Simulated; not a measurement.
## Ligand exchange: AlHBr2 + SiHBr3 → AlH2Br + SiBr4

Species: AlHBr2 `[Br][AlH][Br]`, singlet; SiHBr3 `Br[SiH](Br)Br`, singlet; AlH2Br `[AlH2][Br]`, singlet; SiBr4 (tetrabromosilane) `Br[Si](Br)(Br)Br`, singlet. The partners trade Br for H: Al–Br and Si–H bonds give way to Al–H and Si–Br.

Shapes, held fixed at every level: PBE0-D4/def2-TZVP. Programs: an electronic-structure code. The zero-point and thermal change to 298 K, harmonic and unscaled (PBE0-D4/def2-TZVP), is -4.4 kJ/mol.

Problem. Estimate ΔH(298 K) of this reaction.

Solution. The highest level, CCSD(T)/def2-TZVPP, gives ΔH(298 K) = +79.4 kJ/mol; the levels span +71.3 to +85.3. The column of differences is taken from that level and isn't an error. No measured value is set beside it here. Relativity is left out for Br unless named. Correlated rows may include outer-core shells of Br, which these sets cover unevenly. Core time is wall time times threads, on shared x86 and Arm servers, and rough.

```
              level                    kind  ΔH(298 K) (kJ/mol)  less CCSD(T)/def2-TZVPP core time (sum over the molecules)
   SPW92/def2-TZVPP                     LDA               +71.3                     -8.1                               12 s
B3LYP-D4/def2-TZVPP           global hybrid               +73.7                     -5.7                               60 s
 wB97X-V/def2-TZVPP  range-separated hybrid               +76.1                     -3.3                               86 s
  B2PLYP/def2-TZVPP           double hybrid               +80.8                     +1.4                               64 s
       MP2/def2-SVP     perturbation theory               +82.0                     +2.6                                  –
   CCSD(T)/def2-SVP   coupled cluster or CI               +85.3                     +5.9                               49 s
 CCSD(T)/def2-TZVPP   coupled cluster or CI               +79.4                      0.0                            6.6 min
```

Run times: 28 timed runs behind this (inputs of 4 to 5 atoms) took 0.6 to 90 s of wall time each (median 7 s), on 2 to 4 threads of AMD EPYC 7R13 or Intel Xeon Platinum 8488C (where recorded), plus one NVIDIA H100 GPU for 3 of the runs. For example: B3LYP-D4/def2-TZVPP single point (4 runs), 3.1 to 15 s each on 2 to 4 threads; PBE0-D4/def2-TZVP vibrational analysis (4 runs), 33 to 90 s each on 2 to 4 threads, plus one NVIDIA H100 GPU for one of the runs. Each time covers all that its run computed. Some hosts and some GPUs were shared with other jobs. The program was a development build.
